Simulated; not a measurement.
`[CH3][Al]([CH3])[O]BCl` + H₂Se → `ClB[SeH]` + `[CH3][Al]([CH3])[OH]`  (ligand exchange at a B–O bond)

Computed with an electronic-structure code on PBE0-D4/def2-TZVP structures; ΔE is electronic, products minus reactants. CCSD(T)/CBS is the MP2 limit (def2-TZVPP, def2-QZVPP) plus CCSD(T) − MP2 in def2-TZVPP, frozen cores. Functionals use def2-TZVPP. B3LYP here is the variant with VWN-RPA as its local correlation; programs differ in this. For Se outer-core shells are correlated without core-valence functions, which leaves a few kJ/mol of doubt a bond. Scalar relativity is left out up to krypton. Each species was taken in one conformer, which may not be the lowest. Close contacts that the SMILES don't draw, and that count in the energies: Cl···Al 2.55 Å in `[CH3][Al]([CH3])[O]BCl`.

`[CH3][Al]([CH3])[O]BCl`:

```xyz
13

C     1.630   -0.149    1.142
Al    0.154    0.039   -0.108
C    -0.363    1.661   -1.045
O    -0.372   -1.493   -0.896
B    -1.434   -1.899   -0.264
Cl   -1.930   -0.754    1.133
H     1.633    0.655    1.885
H     2.592   -0.102    0.619
H     1.598   -1.101    1.678
H    -1.328    1.557   -1.547
H    -0.428    2.515   -0.365
H     0.376    1.921   -1.811
H    -2.128   -2.852   -0.420
```

H₂Se:

```xyz
3

Se   -0.071    0.459   -0.503
H    -0.453    0.420    0.913
H     0.524   -0.879   -0.410
```

`ClB[SeH]`:

Z-matrix (Å, degrees):
```
B
Cl 1 1.743
Se 1 1.916 2 118.9
H 1 1.188 2 119.6 3 180.0
H 3 1.469 1 94.6 2 180.0
```

`[CH3][Al]([CH3])[OH]`:

Z-matrix (Å, degrees):
```
C
Al 1 1.945
H 1 1.095 2 111.5
H 1 1.095 2 111.0 3 -118.4
H 1 1.092 2 111.9 3 121.2
C 2 1.954 1 124.1 3 52.1
O 2 1.705 1 115.8 3 -127.1
H 6 1.094 2 111.9 1 27.5
H 6 1.096 2 110.5 1 -91.2
H 6 1.094 2 112.7 1 149.3
H 7 0.955 2 123.0 1 -179.6
```

```json
{"level": "PBE-D4", "ΔE (kcal/mol)": "19.8", "difference from CCSD(T)/CBS": "-0.9"}
{"level": "r2SCAN-D4", "ΔE (kcal/mol)": "21.6", "difference from CCSD(T)/CBS": "0.9"}
{"level": "PBE0-D4", "ΔE (kcal/mol)": "20.7", "difference from CCSD(T)/CBS": "0.0"}
{"level": "B3LYP-D4", "ΔE (kcal/mol)": "21.3", "difference from CCSD(T)/CBS": "0.6"}
{"level": "ωB97X-V", "ΔE (kcal/mol)": "22.0", "difference from CCSD(T)/CBS": "1.3"}
{"level": "ωB97M-V", "ΔE (kcal/mol)": "22.8", "difference from CCSD(T)/CBS": "2.1"}
{"level": "B2PLYP", "ΔE (kcal/mol)": "20.2", "difference from CCSD(T)/CBS": "-0.5"}
{"level": "PBE", "ΔE (kcal/mol)": "18.7", "difference from CCSD(T)/CBS": "-2.0"}
{"level": "r2SCAN", "ΔE (kcal/mol)": "21.2", "difference from CCSD(T)/CBS": "0.5"}
{"level": "PBE0", "ΔE (kcal/mol)": "19.7", "difference from CCSD(T)/CBS": "-1.0"}
{"level": "B3LYP", "ΔE (kcal/mol)": "19.7", "difference from CCSD(T)/CBS": "-1.0"}
{"level": "HF/def2-TZVPP", "ΔE (kcal/mol)": "21.8", "difference from CCSD(T)/CBS": "1.1"}
{"level": "MP2/def2-TZVPP", "ΔE (kcal/mol)": "20.1", "difference from CCSD(T)/CBS": "-0.6"}
{"level": "SCS-MP2/def2-TZVPP", "ΔE (kcal/mol)": "20.6", "difference from CCSD(T)/CBS": "-0.1"}
{"level": "CCSD/def2-TZVPP", "ΔE (kcal/mol)": "21.0", "difference from CCSD(T)/CBS": "0.3"}
{"level": "CCSD(T)/def2-TZVPP", "ΔE (kcal/mol)": "21.1", "difference from CCSD(T)/CBS": "0.4"}
{"level": "HF/def2-QZVPP", "ΔE (kcal/mol)": "22.3", "difference from CCSD(T)/CBS": "1.6"}
{"level": "MP2/def2-QZVPP", "ΔE (kcal/mol)": "20.1", "difference from CCSD(T)/CBS": "-0.6"}
{"level": "SCS-MP2/def2-QZVPP", "ΔE (kcal/mol)": "20.6", "difference from CCSD(T)/CBS": "-0.1"}
{"level": "HF/CBS(def2)", "ΔE (kcal/mol)": "22.3", "difference from CCSD(T)/CBS": "1.6"}
{"level": "MP2/CBS(def2)", "ΔE (kcal/mol)": "19.7", "difference from CCSD(T)/CBS": "-1.0"}
{"level": "CCSD/CBS(def2)", "ΔE (kcal/mol)": "20.5", "difference from CCSD(T)/CBS": "-0.2"}
{"level": "CCSD(T)/CBS", "ΔE (kcal/mol)": "20.7", "difference from CCSD(T)/CBS": "0"}
```

Largest T1 diagnostic among the species: 0.012.

The D4 term adds +1.6 kcal/mol with B3LYP and +1.0 kcal/mol with PBE0; it sums over pairs of atoms, weighted by their polarisabilities, and B3LYP, whose exchange is more repulsive, gets the larger term. From PBE to PBE0 (25 % exact exchange), in def2-TZVPP and without D4, ΔE moves by +1.0 kcal/mol.

CCSD(T)/CBS has its own doubt, a few kJ/mol and more with outer-core shells, so smaller differences from it don't rank the levels.

Wall-clock times of runs on species here (3 to 13 atoms): PBE0-D4/def2-TZVPP single point (4 runs), 0.56 to 6.5 s each on 2 threads, plus one NVIDIA H100 GPU for one of the runs; B3LYP-D4/def2-TZVPP single point (4 runs), 0.81 to 10 s each on 2 threads, plus one NVIDIA H100 GPU for one of the runs; wB97X-V/def2-TZVPP single point (4 runs), 1.3 to 18 s each on 2 threads, plus one NVIDIA H100 GPU for one of the runs; B97M-V/def2-TZVPP single point (3 runs), 2.3 to 21 s each on 2 threads; CCSD(T)/def2-TZVPP single point (4 runs), 1.4 s to 3.5 min each on 2 threads, plus one NVIDIA H100 GPU for one of the runs; PBE0-D4/def2-TZVP vibrational analysis (3 runs), 4.5 s to 4.7 min each on 2 threads. The processor was AMD EPYC 7R13 (where recorded). Some hosts and some GPUs were shared, and the program was a development build.
